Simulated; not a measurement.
Reactions of `CC(=O)C(C)(C)C(C)C`.

Program: an electronic-structure code. Geometries: PBE0-D4/def2-TZVP. ΔE: electronic, gas phase. CBS: MP2 limit from def2 TZ/QZ plus the TZ coupled-cluster correction, frozen cores. This one scheme is used for every species. DFT in def2-TZVPP. B3LYP here is the variant with VWN-RPA as its local correlation; programs differ in this. For Ge outer-core shells are correlated without core-valence functions, which leaves a few kJ/mol of doubt a bond. Scalar relativity is left out up to krypton. One conformer a species, not always the lowest.

```json
{"reaction": "`CC(=O)C(C)(C)C(C)C` + `[OH][Ge][OH]` → `CC(C)[O][Ge][OH]` + `CC(=O)C(C)C`", "PBE0-D4 (kJ/mol)": "22", "B3LYP-D4 (kJ/mol)": "15", "r2SCAN-D4 (kJ/mol)": "19", "ωB97M-V (kJ/mol)": "28", "CCSD(T)/CBS(def2) (kJ/mol)": "29"}
{"reaction": "`CC(=O)C(C)(C)C(C)C` + `C#CN` → `C#CNC(C)=O` + `CC(C)C(C)C`", "PBE0-D4 (kJ/mol)": "-42", "B3LYP-D4 (kJ/mol)": "-44", "r2SCAN-D4 (kJ/mol)": "-43", "ωB97M-V (kJ/mol)": "-32", "CCSD(T)/CBS(def2) (kJ/mol)": "-31"}
{"reaction": "`CC(=O)C(C)(C)C(C)C` + CH₄ → `CC(C)C(C)(C)C` + `CC=O`", "PBE0-D4 (kJ/mol)": "35", "B3LYP-D4 (kJ/mol)": "35", "r2SCAN-D4 (kJ/mol)": "39", "ωB97M-V (kJ/mol)": "36", "CCSD(T)/CBS(def2) (kJ/mol)": "34"}
{"reaction": "`CC(=O)C(C)(C)C(C)C` + `O[SiH]` → `CC(C)O[SiH]` + `CC(=O)C(C)C`", "PBE0-D4 (kJ/mol)": "19", "B3LYP-D4 (kJ/mol)": "11", "r2SCAN-D4 (kJ/mol)": "18", "ωB97M-V (kJ/mol)": "25", "CCSD(T)/CBS(def2) (kJ/mol)": "28"}
```

Largest T1 diagnostic: 0.016, for `O[SiH]`.

Wall-clock times of runs on species here (4 to 25 atoms): PBE0-D4/def2-TZVPP single point (12 runs), 0.25 to 4.1 s each on 2 to 4 threads, plus one NVIDIA H100 GPU for 5 of the runs; CCSD(T)/def2-TZVPP single point (12 runs), 0.55 s to 3.4 min each on 2 to 4 threads, plus one NVIDIA H100 GPU for 5 of the runs. They ran on various AMD EPYC and Arm Neoverse processors (where recorded). Some hosts and some GPUs were shared, so the times are rough. The program was a development build.
